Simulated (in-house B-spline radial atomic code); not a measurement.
# Fm V (Fm4+): [Rn] 5f10

Level of theory: Dirac-Kohn-Sham OLYP, spherical fractional occupations, Fermi nucleus of rms radius 5.88517 fm; calculated with an all-electron radial atomic-structure program (B-spline basis).

Z_r = [3n² - l(l+1)]/(2<r>); Z_e = n√(-2ε); the last column is Slater's effective charge. Values are occupation-weighted means over j. An effective charge above Z reflects the relativistic contraction of the inner shells.

```json
{"shell": "1s", "electrons": "2", "ε (eV)": "-142170", "<r> (bohr)": "0.01201", "Z_r": "124.90", "Z_e": "102.22", "Slater": "99.70"}
{"shell": "2s", "electrons": "2", "ε (eV)": "-27483", "<r> (bohr)": "0.04948", "Z_r": "121.25", "Z_e": "89.89", "Slater": "95.85"}
{"shell": "2p", "electrons": "6", "ε (eV)": "-22728", "<r> (bohr)": "0.04709", "Z_r": "106.17", "Z_e": "81.74", "Slater": "95.85"}
{"shell": "3s", "electrons": "2", "ε (eV)": "-7155.1", "<r> (bohr)": "0.1294", "Z_r": "104.32", "Z_e": "68.80", "Slater": "88.75"}
{"shell": "3p", "electrons": "6", "ε (eV)": "-5835", "<r> (bohr)": "0.1344", "Z_r": "93.02", "Z_e": "62.13", "Slater": "88.75"}
{"shell": "3d", "electrons": "10", "ε (eV)": "-4583.1", "<r> (bohr)": "0.1246", "Z_r": "84.28", "Z_e": "55.06", "Slater": "78.85"}
{"shell": "4s", "electrons": "2", "ε (eV)": "-1943.2", "<r> (bohr)": "0.2791", "Z_r": "85.99", "Z_e": "47.80", "Slater": "72.25"}
{"shell": "4p", "electrons": "6", "ε (eV)": "-1505.9", "<r> (bohr)": "0.3017", "Z_r": "76.23", "Z_e": "42.08", "Slater": "72.25"}
{"shell": "4d", "electrons": "10", "ε (eV)": "-1044", "<r> (bohr)": "0.3149", "Z_r": "66.70", "Z_e": "35.04", "Slater": "60.85"}
{"shell": "4f", "electrons": "14", "ε (eV)": "-614.81", "<r> (bohr)": "0.3049", "Z_r": "59.04", "Z_e": "26.89", "Slater": "49.45"}
{"shell": "5s", "electrons": "2", "ε (eV)": "-483.39", "<r> (bohr)": "0.5668", "Z_r": "66.16", "Z_e": "29.80", "Slater": "42.35"}
{"shell": "5p", "electrons": "6", "ε (eV)": "-340.52", "<r> (bohr)": "0.6372", "Z_r": "57.28", "Z_e": "25.01", "Slater": "42.35"}
{"shell": "5d", "electrons": "10", "ε (eV)": "-184.91", "<r> (bohr)": "0.7406", "Z_r": "46.58", "Z_e": "18.43", "Slater": "28.85"}
{"shell": "6s", "electrons": "2", "ε (eV)": "-104.91", "<r> (bohr)": "1.223", "Z_r": "44.14", "Z_e": "16.66", "Slater": "13.75"}
{"shell": "6p", "electrons": "6", "ε (eV)": "-69.333", "<r> (bohr)": "1.489", "Z_r": "35.61", "Z_e": "13.54", "Slater": "13.75"}
{"shell": "5f", "electrons": "10", "ε (eV)": "-51.524", "<r> (bohr)": "1.023", "Z_r": "30.79", "Z_e": "9.73", "Slater": "18.85"}
```

The least bound orbital is 5f7/2 at -50.57 eV, while the most diffuse is 6p3/2 (<r> = 1.563 bohr against 1.034 bohr): energy order and size order differ.

Spin-orbit splittings of the orbital energies (j = l + 1/2 above j = l - 1/2 when positive): 2p 5844 eV, 3p 1376 eV, 3d 264.7 eV, 4p 374 eV, 4d 66.48 eV, 4f 18.49 eV, 5p 97.28 eV, 5d 14.49 eV, 6p 16.96 eV, 5f 2.225 eV.

For the 1s electron the small component carries 15.5 % of the norm, the zero-frequency Breit interaction raises the level by 688 eV, self-energy by 496.8 eV, and vacuum polarisation lowers it by 141.3 eV.

The run behind this took 2.2 s of wall time on one thread (processor not recorded).
